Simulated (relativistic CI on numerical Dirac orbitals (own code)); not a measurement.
# Cm33+: q coefficients and field-shift factors

Method of calculation: Dirac-Coulomb-Breit CI, KLI orbitals optimised for each configuration, derivatives by finite differences, unscaled Slater integrals, QED left out (own radial code, finite nucleus).

Configuration list (outside the closed core [Kr] 4d10 4f14): 5s²5p, 5s5p², 5s²5d, 5p³, 5s5p5d, 5s²5f, 5p5d², 5s5p5f. Levels of other configurations are missing.

With x = (α/α₀)² − 1 an excitation energy changes as ω = ω₀ + qx; K = 2q/ω₀ is the relative enhancement. Terms are leading LS components, so labels can repeat. The field-shift factor is F = δν/δ⟨r²⟩ for the transition from the lowest level.

Lowest level 5s²5p ²P°1/2.

```csv
Level,ω₀ (cm⁻¹),q (cm⁻¹),K,F (GHz/fm²)
5s5p² ⁴P1/2,621638,167700,0.54,-4830
5s²5p ²P°3/2,766118,1.116e+06,2.91,-748
5s5p² ⁴P3/2,1306096,1.268e+06,1.94,-5520
5s5p² ²D5/2,1358577,1.273e+06,1.87,-5490
5s5p² ²D3/2,1429728,1.263e+06,1.77,-5360
5s5p² ²P1/2,1441930,1.252e+06,1.74,-5470
5s²5d ²D3/2,1771560,1.165e+06,1.32,-824
5s²5d ²D5/2,1900522,1.364e+06,1.44,-977
5p³ ²P°3/2,2039773,1.431e+06,1.4,-10100
5s5p² ⁴P5/2,2113981,2.321e+06,2.2,-5960
5s5p² ²S1/2,2206467,2.371e+06,2.15,-6210
5s5p² ²P3/2,2226472,2.351e+06,2.11,-6120
5s5p5d ⁴F°3/2,2262276,1.322e+06,1.17,-5530
5s5p5d ⁴F°5/2,2307545,1.338e+06,1.16,-5520
5s5p5d ⁴D°1/2,2379989,1.325e+06,1.11,-5500
5s5p5d ⁴D°3/2,2385046,1.332e+06,1.12,-5550
5s5p5d ⁴P°5/2,2446270,1.466e+06,1.2,-5500
5s5p5d ⁴F°7/2,2481879,1.483e+06,1.2,-5470
5s5p5d ²F°5/2,2512753,1.489e+06,1.18,-5600
5s5p5d ²D°3/2,2522255,1.517e+06,1.2,-5890
5p³ ⁴S°3/2,2790272,2.477e+06,1.78,-10700
5p³ ²D°5/2,2795573,2.498e+06,1.79,-10500
5p³ ²P°1/2,2833079,2.533e+06,1.79,-10800
```

At this charge energies of transitions that change n are usually good to better than 1 %, and those within a shell (Δn = 0) to a few per cent.
